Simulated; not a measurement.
The gradient vanishes at this geometry of C2H5Al, reached from a start meant as C2H5Al.

```xyz
8

C      1.1433    -0.0039     1.0290
C     -0.9763     0.5334    -1.0621
Al    -0.2644    -0.8436     0.0512
H      1.3568     1.0588     0.8539
H      1.8205    -0.4211     1.7850
H     -0.7410    -2.3594     0.1445
H     -0.5393     1.5396    -1.0151
H     -1.7996     0.4963    -1.7866
```
Charge 0, spin multiplicity 1.

Q: Minimum or saddle, according to PBE/def2-TZVP, restricted as run?

A: First-order saddle, 154i cm⁻¹. Vibrational wavenumbers (cm⁻¹): 154i, 165, 464, 472, 511, 645, 650, 705, 705, 718, 840, 1348 (the lowest ones). The lowest imaginary mode moves mainly H8, H5, H7, H4. Stepping along it and relaxing lowers the energy by 41.1 kcal/mol: it rearranges (formed C1–C2), SMILES [CH2]1[CH2][AlH]1, and the point group is then C2v (minimum). Another start of this set ends 14.4 kcal/mol lower than the final point (the intended structure, SMILES C=[CH][AlH2]; Cs).
